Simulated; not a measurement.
Reactions of `CCC=C(C)C`.

Computed with an electronic-structure code on PBE0-D4/def2-TZVP structures; ΔE is electronic, products minus reactants. CCSD(T)/CBS adds triple-zeta CCSD(T) − MP2 to the extrapolated MP2 energy (def2 sets, frozen cores). This one scheme is used for every species. DFT in def2-TZVPP. def2 core potentials past Kr. For Br, Cd, In, Mg, Te outer-core shells are correlated without core-valence functions, which leaves a few kJ/mol of doubt a bond. Scalar relativity is left out up to krypton. One conformer a species, not always the lowest.

```json
{"reaction": "`CCC=C(C)C` + H–F → `CC(C)=CF` + `CC`", "PBE-D4 (kJ/mol)": "27", "ωB97M-V (kJ/mol)": "28", "CCSD/CBS(def2) (kJ/mol)": "41", "CCSD(T)/CBS(def2) (kJ/mol)": "44"}
{"reaction": "`CCC=C(C)C` + HBr → `CC(C)=CBr` + `CC`", "PBE-D4 (kJ/mol)": "5", "ωB97M-V (kJ/mol)": "11", "CCSD/CBS(def2) (kJ/mol)": "12", "CCSD(T)/CBS(def2) (kJ/mol)": "11"}
{"reaction": "`CCC=C(C)C` + `OB(O)[TeH]` → `CC[Te]B(O)O` + `C=C(C)C`", "PBE-D4 (kJ/mol)": "-6", "ωB97M-V (kJ/mol)": "-6", "CCSD/CBS(def2) (kJ/mol)": "-10", "CCSD(T)/CBS(def2) (kJ/mol)": "-12"}
{"reaction": "`CCC=C(C)C` + `[F][Cd][SH]` → `C[S][Cd][F]` + `CC=C(C)C`", "PBE-D4 (kJ/mol)": "17", "ωB97M-V (kJ/mol)": "24", "CCSD/CBS(def2) (kJ/mol)": "26", "CCSD(T)/CBS(def2) (kJ/mol)": "25"}
{"reaction": "`CCC=C(C)C` + `C[NH][InH2]` → `CC[N](C)[InH2]` + `C=C(C)C`", "PBE-D4 (kJ/mol)": "23", "ωB97M-V (kJ/mol)": "23", "CCSD/CBS(def2) (kJ/mol)": "22", "CCSD(T)/CBS(def2) (kJ/mol)": "20"}
{"reaction": "`CCC=C(C)C` + `[OH][Mg][Cl]` → `C[O][Mg][Cl]` + `CC=C(C)C`", "PBE-D4 (kJ/mol)": "52", "ωB97M-V (kJ/mol)": "56", "CCSD/CBS(def2) (kJ/mol)": "58", "CCSD(T)/CBS(def2) (kJ/mol)": "59"}
{"reaction": "`CCC=C(C)C` → `C=CCCCC`", "PBE-D4 (kJ/mol)": "25", "ωB97M-V (kJ/mol)": "18", "CCSD/CBS(def2) (kJ/mol)": "16", "CCSD(T)/CBS(def2) (kJ/mol)": "17"}
```

Largest T1 diagnostic: 0.016, for `C[NH][InH2]`.

Wall-clock times of runs on species here (2 to 18 atoms): PBE-D4/def2-TZVPP single point (17 runs), 0.2 to 12 s each on 2 to 8 threads, plus one NVIDIA H100 GPU for 3 of the runs; PBE0-D4/def2-TZVP vibrational analysis (13 runs), 1.2 s to 7.5 min each on 2 to 8 threads. They ran on various AMD EPYC, Arm Neoverse and Intel Xeon processors (where recorded). Some hosts and some GPUs were shared with other jobs. The program was a development build.
